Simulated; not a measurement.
`O[Si](O)(O)CF` + H₂O → `OC[Si](O)(O)O` + H–F  (formal hydrolysis of a C–F bond)

Calculated with an electronic-structure code (gas phase, PBE0-D4/def2-TZVP geometries, no zero-point term in ΔE). CCSD(T)/CBS is the MP2 limit (def2-TZVPP, def2-QZVPP) plus CCSD(T) − MP2 in def2-TZVPP, frozen cores. This one scheme is used for every species. DFT in def2-TZVPP. B3LYP here is the variant with VWN-RPA as its local correlation; programs differ in this. One conformer a species, not always the lowest.

(1) Is it downhill or uphill in electronic energy at CCSD(T)/CBS, and by how much? (An estimate is asked.)

(2) What do these levels give: r2SCAN-D4, B3LYP-D4, ωB97X-V, PBE, r2SCAN, PBE0, MP2/def2-TZVPP, SCS-MP2/def2-TZVPP, CCSD/def2-TZVPP, MP2/def2-QZVPP, HF/CBS(def2), MP2/CBS(def2)? (Best estimate.)

Largest T1 diagnostic among the species: 0.012.

Answers

(1) The calculation gave: Nearly level: ΔE = -0.3 kJ/mol.

(2) The calculation gave: r2SCAN-D4 3.7, B3LYP-D4 3.8, ωB97X-V 3.7, PBE 2.4, r2SCAN 4.3, PBE0 1.2, MP2/def2-TZVPP -5.5, SCS-MP2/def2-TZVPP -1.2, CCSD/def2-TZVPP 0.0, MP2/def2-QZVPP -4.7, HF/CBS(def2) 11.7, MP2/CBS(def2) -4.3 kJ/mol.

The D4 term adds −3.6 kJ/mol with B3LYP and −2.0 kJ/mol with PBE0; it sums over pairs of atoms, weighted by their polarisabilities, and B3LYP, whose exchange is more repulsive, gets the larger term. In def2-TZVPP, CCSD(T) changes the Hartree–Fock value by −12.6 kJ/mol (the triples alone add −1.5 kJ/mol) and MP2 changes it by −16.6 kJ/mol.

Wall times of runs on species here (2 to 12 atoms): PBE0-D4/def2-TZVP vibrational analysis (2 runs), 0.8 to 1.2 s each on 2 threads; CCSD(T)/def2-TZVPP single point (4 runs), 0.25 s to 6.7 min each on 2 to 4 threads. The processor was Arm Neoverse V1 (where recorded). Some hosts were shared with other jobs. The program was a development build.
